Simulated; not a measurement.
Minus the highest occupied eigenvalue as an estimate of the ionisation energy, Cf20+ to Cf39+. The LB94 potential has the -1/r tail that LDA and GGA lack but no energy functional. All-electron calculation, scalar-relativistic Kohn-Sham, LB94 model potential, spin-polarised, spherical densities, finite nucleus; open shells are filled with parallel spins first (spin-orbit coupling, left out, can overturn this in heavy ions); Fermi nuclear charge, rms radius 5.84 fm (estimated from 0.836 A^(1/3) + 0.57 fm). Program: a radial shooting solver on a logarithmic mesh with Libxc functionals.

species           configuration     HOMO  -e(HOMO) (eV)  <r> (bohr)  IE, NIST (eV)    kind
Cf20+            [Xe] 4f14 5d10       5d         544.04       0.720            536  theory
Cf21+             [Xe] 4f14 5d9  5d down         575.30       0.713            566  theory
Cf22+             [Xe] 4f14 5d8  5d down         607.02       0.706            597  theory
Cf23+             [Xe] 4f14 5d7  5d down         639.22       0.699            630  theory
Cf24+             [Xe] 4f14 5d6  5d down         671.93       0.692            662  theory
Cf25+             [Xe] 4f14 5d5    5d up         707.75       0.688            695  theory
Cf26+             [Xe] 4f14 5d4    5d up         741.14       0.682            744  theory
Cf27+             [Xe] 4f14 5d3    5d up         774.97       0.676            778  theory
Cf28+             [Xe] 4f14 5d2    5d up         809.25       0.670            814  theory
Cf29+             [Xe] 4f14 5d1    5d up         844.01       0.664            847  theory
Cf30+                 [Xe] 4f14       5p         1036.6       0.610           1010  theory
Cf31+    [Kr] 4d10 4f14 5s2 5p5  5p down         1074.7       0.605           1050  theory
Cf32+    [Kr] 4d10 4f14 5s2 5p4  5p down         1113.4       0.601           1090  theory
Cf33+    [Kr] 4d10 4f14 5s2 5p3    5p up         1153.8       0.598           1120  theory
Cf34+    [Kr] 4d10 4f14 5s2 5p2    5p up         1193.0       0.594           1250  theory
Cf35+    [Kr] 4d10 4f14 5s2 5p1    5p up         1232.6       0.590           1300  theory
Cf36+        [Kr] 4d10 4f14 5s2       5s         1442.0       0.540           1420  theory
Cf37+        [Kr] 4d10 4f14 5s1    5s up         1486.1       0.537           1470  theory
Cf38+            [Kr] 4d10 4f14       4f         1746.1       0.302           1620  theory
Cf39+            [Kr] 4d10 4f13  4f down         1817.6       0.299           1700  theory

Reference values: NIST Atomic Spectra Database (exp. = measured, semi-emp. = semi-empirical, theory = theoretical value adopted there). Open shells are spherical and high-spin; term and fine-structure splittings are not resolved. Spin-orbit splitting is averaged out at the scalar-relativistic level.

Timing: 20 timed runs behind this needed 0.29 to 0.36 s of wall time each (median 0.34 s), on one thread (processor not recorded).
